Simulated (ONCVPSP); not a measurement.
# PBE ONCV dataset for uranium (U), fully relativistic all-electron reference.

```json
{
 "Element": "uranium (U)",
 "Generator": "ONCVPSP 4.0.1",
 "Type": "optimised norm-conserving Vanderbilt (ONCV)",
 "Functional": "PBE",
 "Relativity": "fully relativistic",
 "Frozen core": "[Xe] 4f14 5d10",
 "Valence charge": "14",
 "Reference configuration": "5f3 6s2 6p6 6d1 7s2",
 "Partial waves": "6s+7s: rc 2.15 bohr, ncon 4, nbas 8, qcut 7.3 1/bohr, 3 projectors, debl 1.7 Ha; 6p: rc 1.75 bohr, ncon 3, nbas 7, qcut 5 1/bohr, 1 projector; 6d: rc 0.80 bohr, ncon 3, nbas 7, qcut 12.5 1/bohr, 3 projectors, debl 1 Ha; 5f: rc 1.30 bohr, ncon 3, nbas 6, qcut 8.4 1/bohr, 2 projectors, debl 1.1 Ha",
 "Local potential": "polynomial inside 0.55 bohr (lpopt 1, dvloc0 -1 Ha)",
 "Core correction": "Teter function, fcfact 5.75, rcfact 1.45"
}
```

Open shells are filled in proportion to 2j + 1.

All-electron outer shells of the reference configuration (PBE, scalar-relativistic, ld1.x):

```
shell  level (eV)  outermost node (bohr)  outermost maximum (bohr)
   5d      -98.98                   0.43                      0.80
   6s      -47.86                   0.78                      1.35
   6p      -23.24                   0.89                      1.61
   7s       -4.23                   1.75                      3.50
   5f       -3.34                   0.44                      1.05
   6d       -2.33                   1.07                      2.41
```

(1) Is a potential produced?

Results:

(1) No. ONCVPSP 4.0.1 stopped with "ERROR pspot: first pseudo wave function has node, program will stop": the optimised pseudo-wave of the first projector has a node, so the radial equation cannot be inverted for a potential. The 6d radius of 0.80 bohr lies inside the outermost node of the all-electron wave at 1.07 bohr. It happened in the s channel.

The ONCVPSP run behind this lasted 0.34 s of wall time on one thread (processor not recorded).
